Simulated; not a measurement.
Sm11+, 51 electrons, occupied as [Kr] 4d10 4f2 5s1 5p2 (not the ground configuration).

Method: scalar-relativistic Kohn-Sham, LDA (Slater exchange, Perdew-Wang correlation), spin-polarised, spherical densities, finite nucleus; open shells are filled with parallel spins first (spin-orbit coupling, left out, can overturn this in heavy ions); Fermi nuclear charge, rms radius 5.0819 fm; computed with a radial shooting solver on a logarithmic mesh with Libxc functionals.

Energy parts (eV):
| part | energy |
|---|---|
| total | -282577.85 |
| kinetic | 302021.63 |
| electron-nucleus | -677521.90 |
| Hartree | 98925.74 |
| exchange-correlation | -6003.32 |

Orbitals (lengths in bohr, moments of r in powers of bohr; <r^-3> diverges for s and p1/2):
1s up: occ. 1; eigenvalue (eV) -46834.44; <r^2> 0.0007059; <r> 0.02276
1s down: occ. 1; eigenvalue (eV) -46834.00; <r^2> 0.0007059; <r> 0.02276
2s up: occ. 1; eigenvalue (eV) -7828.603; <r^2> 0.01113; <r> 0.09709
2s down: occ. 1; eigenvalue (eV) -7828.308; <r^2> 0.01113; <r> 0.09709
2p up: occ. 3; eigenvalue (eV) -7009.592; <r^2> 0.008925; <r^-3> 10150; <r> 0.08551
2p down: occ. 3; eigenvalue (eV) -7009.247; <r^2> 0.008925; <r^-3> 10150; <r> 0.08551
3s up: occ. 1; eigenvalue (eV) -1879.822; <r^2> 0.07443; <r> 0.2553
3s down: occ. 1; eigenvalue (eV) -1878.452; <r^2> 0.07437; <r> 0.2552
3p up: occ. 3; eigenvalue (eV) -1623.675; <r^2> 0.07446; <r^-3> 2098; <r> 0.2535
3p down: occ. 3; eigenvalue (eV) -1622.293; <r^2> 0.07439; <r^-3> 2100; <r> 0.2534
3d up: occ. 5; eigenvalue (eV) -1275.604; <r^2> 0.06281; <r^-3> 285.0; <r> 0.2311
3d down: occ. 5; eigenvalue (eV) -1274.462; <r^2> 0.06272; <r^-3> 285.3; <r> 0.2310
4s up: occ. 1; eigenvalue (eV) -534.6619; <r^2> 0.3689; <r> 0.5721
4s down: occ. 1; eigenvalue (eV) -531.7551; <r^2> 0.3683; <r> 0.5717
4p up: occ. 3; eigenvalue (eV) -449.0344; <r^2> 0.4113; <r^-3> 485.1; <r> 0.6020
4p down: occ. 3; eigenvalue (eV) -446.0719; <r^2> 0.4100; <r^-3> 485.6; <r> 0.6012
4d up: occ. 5; eigenvalue (eV) -328.4665; <r^2> 0.4786; <r^-3> 56.66; <r> 0.6445
4d down: occ. 5; eigenvalue (eV) -325.3253; <r^2> 0.4753; <r^-3> 56.90; <r> 0.6425
4f up: occ. 2; eigenvalue (eV) -195.6803; <r^2> 0.6167; <r^-3> 9.331; <r> 0.7208
4f down: occ. 0; eigenvalue (eV) -192.0582; <r^2> 0.6046; <r^-3> 9.484; <r> 0.7142
5s up: occ. 1; eigenvalue (eV) -210.8024; <r^2> 1.582; <r> 1.193
5s down: occ. 0; eigenvalue (eV) -204.9492; <r^2> 1.584; <r> 1.193
5p up: occ. 2; eigenvalue (eV) -182.8640; <r^2> 1.846; <r^-3> 119.6; <r> 1.287
5p down: occ. 0; eigenvalue (eV) -177.0236; <r^2> 1.863; <r^-3> 119.1; <r> 1.292

The highest occupied level is 5p up at -182.86 eV. The configuration is held as typed, so some empty levels lie below it. The density falls to 0.001 e/bohr^3 at r = 2.44 bohr.

Run time: the run behind this needed 0.28 s of wall time on one thread (processor not recorded).
